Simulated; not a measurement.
Reaction (formal exchange of groups at a B–C bond): `BC(=N)CS` + `CBF` → `BB(C)F` + `N=CCS`

Program: an electronic-structure code. Geometries: PBE0-D4/def2-TZVP. ΔE: electronic, gas phase. CBS: MP2 limit from def2 TZ/QZ plus the TZ coupled-cluster correction, frozen cores. This one scheme is used for every species. Functionals use def2-TZVPP. B3LYP here is the variant with VWN-RPA as its local correlation; programs differ in this. Each species was taken in one conformer, which may not be the lowest. Close contacts that the SMILES don't draw, and that count in the energies: S···B 2.14 Å in `BC(=N)CS`.

`BC(=N)CS`:

Cartesian coordinates in Å:
```
B -1.012 0.285 0.935
C 0.312 0.673 0.129
N 0.839 1.795 -0.115
C 0.756 -0.688 -0.382
S -0.882 -1.498 -0.237
H -0.818 -0.161 2.038
H -2.063 0.827 0.741
H 1.679 1.705 -0.695
H 1.401 -1.203 0.334
H 1.186 -0.756 -1.382
H -1.398 -0.979 -1.365
```

`CBF`:

```xyz
7

C     0.372    0.323    0.480
B    -0.463   -0.404   -0.609
F    -1.497   -1.162   -0.272
H     0.028    0.140    1.499
H     0.366    1.402    0.290
H     1.424    0.025    0.399
H    -0.230   -0.324   -1.786
```

`BB(C)F`:

Z-matrix (Å, degrees):
```
C
B 1 1.566
H 1 1.091 2 114.9
H 1 1.097 2 108.4 3 -120.7
H 1 1.095 2 110.2 3 123.3
F 2 1.340 1 116.6 3 -172.8
B 2 1.680 1 123.7 3 7.8
H 7 1.199 2 121.8 1 -89.4
H 7 1.199 2 122.1 1 87.0
```

`N=CCS`:

Cartesian coordinates in Å:
```
N 1.216 1.384 0.225
C 0.350 0.619 -0.283
C -0.498 -0.256 0.576
S -0.245 -2.015 0.201
H 1.715 1.904 -0.495
H 0.173 0.534 -1.364
H -0.215 -0.118 1.620
H -1.558 -0.015 0.468
H -0.938 -2.038 -0.948
```

Question: Is it downhill or uphill in electronic energy at CCSD(T)/CBS, and by how much? (Best estimate.)

Answer: The calculation gave: Uphill: ΔE = +9.4 kcal/mol.

Question: What do these levels give: PBE0-D4, B3LYP-D4, ωB97M-V, PBE0, B3LYP, SCS-MP2/def2-TZVPP, CCSD/def2-TZVPP, CCSD(T)/def2-TZVPP, HF/def2-QZVPP, MP2/def2-QZVPP, MP2/CBS(def2), CCSD/CBS(def2)? (Estimate.)

Answer: The calculation gave: PBE0-D4 12.0, B3LYP-D4 8.5, ωB97M-V 10.1, PBE0 11.2, B3LYP 6.9, SCS-MP2/def2-TZVPP 9.1, CCSD/def2-TZVPP 7.2, CCSD(T)/def2-TZVPP 9.3, HF/def2-QZVPP -1.7, MP2/def2-QZVPP 11.8, MP2/CBS(def2) 11.8, CCSD/CBS(def2) 7.2 kcal/mol.

Largest T1 diagnostic among the species: 0.013.

The D4 term adds +1.6 kcal/mol with B3LYP and +0.8 kcal/mol with PBE0; it sums over pairs of atoms, weighted by their polarisabilities, and B3LYP, whose exchange is more repulsive, gets the larger term. From PBE to PBE0 (25 % exact exchange), in def2-TZVPP and without D4, ΔE moves by −1.6 kcal/mol.

Wall-clock times of runs on species here (7 to 11 atoms): PBE0-D4/def2-TZVPP single point (4 runs), 1.7 to 3.1 s each on 2 to 4 threads; B97M-V/def2-TZVPP single point (3 runs), 4.8 to 11 s each on 2 threads; wB97M-V/def2-TZVPP single point (4 runs), 5.5 to 14 s each on 2 to 4 threads; MP2/def2-QZVPP single point (3 runs), 14 to 28 s each on 2 to 4 threads; PBE0-D4/def2-TZVP relaxation (4 runs), 18 to 44 s each on 2 to 4 threads; PBE0-D4/def2-TZVP vibrational analysis (3 runs), 48 s to 2 min each on 2 threads. They ran on various AMD EPYC and Arm Neoverse processors. The hosts were shared with other jobs. The program was a development build.
